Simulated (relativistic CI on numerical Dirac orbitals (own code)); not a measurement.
Bk38+: q coefficients and field-shift factors

Calculated at this level of theory: Dirac-Coulomb-Breit CI, orbitals from a KLI potential per configuration, derivatives by finite differences, unscaled Slater integrals, QED left out (own radial code, finite nucleus).

CI space (outside the closed core [Ar] 3d10 4s2): 4p6 4d10 4f13, 4p6 4d10 4f12 5s, 4p6 4d9 4f14, 4p6 4d10 4f11 5s2, 4p6 4d10 4f12 5p, 4p5 4d10 4f14, 4p6 4d10 4f12 5d, 4p6 4d9 4f13 5s. Levels of other configurations are missing.

With x = (α/α₀)² − 1 an excitation energy changes as ω = ω₀ + qx; K = 2q/ω₀ is the relative enhancement. Terms are leading LS components, so labels can repeat. The field-shift factor is F = δν/δ⟨r²⟩ for the transition from the lowest level.

Lowest level 4p6 4d10 4f13 2F°_7/2.

```
                   Level  ω₀ (cm⁻¹)    q (cm⁻¹)      K  F (GHz/fm²)
   4p6 4d10 4f13 2F°_5/2     129460      119500   1.85         18.5
4p6 4d10 4f12 5s 4H_13/2    1897792  -1.983e+06  -2.09         6910
4p6 4d10 4f12 5s 2H_11/2    1912035  -1.977e+06  -2.07         6890
 4p6 4d10 4f12 5s 4F_9/2    1915450  -1.984e+06  -2.07         6910
 4p6 4d10 4f12 5s 2F_7/2    1924470  -1.979e+06  -2.06         6890
 4p6 4d10 4f12 5s 2D_5/2    1969776  -1.979e+06  -2.01         6900
 4p6 4d10 4f12 5s 2D_3/2    1971502  -1.974e+06     -2         6900
4p6 4d10 4f12 5s 4H_11/2    2028078  -1.863e+06  -1.84         6920
 4p6 4d10 4f12 5s 4H_9/2    2028252  -1.862e+06  -1.84         6920
 4p6 4d10 4f12 5s 4F_7/2    2042846  -1.863e+06  -1.82         6930
 4p6 4d10 4f12 5s 2G_9/2    2046983  -1.861e+06  -1.82         6920
 4p6 4d10 4f12 5s 4F_5/2    2052431   -1.86e+06  -1.81         6920
 4p6 4d10 4f12 5s 4P_1/2    2052948  -1.967e+06  -1.92         6910
 4p6 4d10 4f12 5s 2F_7/2    2054351  -1.858e+06  -1.81         6910
 4p6 4d10 4f12 5s 4P_5/2    2095737  -1.859e+06  -1.77         6920
 4p6 4d10 4f12 5s 4F_3/2    2098819  -1.858e+06  -1.77         6920
4p6 4d10 4f12 5s 2I_13/2    2108025  -1.868e+06  -1.77         6920
4p6 4d10 4f12 5s 2I_11/2    2109415  -1.866e+06  -1.77         6920
 4p6 4d10 4f12 5s 4P_3/2    2126446  -1.859e+06  -1.75         6920
 4p6 4d10 4f12 5s 2P_1/2    2136688  -1.857e+06  -1.74         6910
 4p6 4d10 4f12 5s 4H_7/2    2163359  -1.744e+06  -1.61         6940
 4p6 4d10 4f12 5s 2H_9/2    2171344  -1.739e+06   -1.6         6930
 4p6 4d10 4f12 5s 2D_3/2    2215120  -1.749e+06  -1.58         6940
```

At this charge energies of transitions that change n are usually good to better than 1 %, and those within a shell (Δn = 0) to a few per cent.
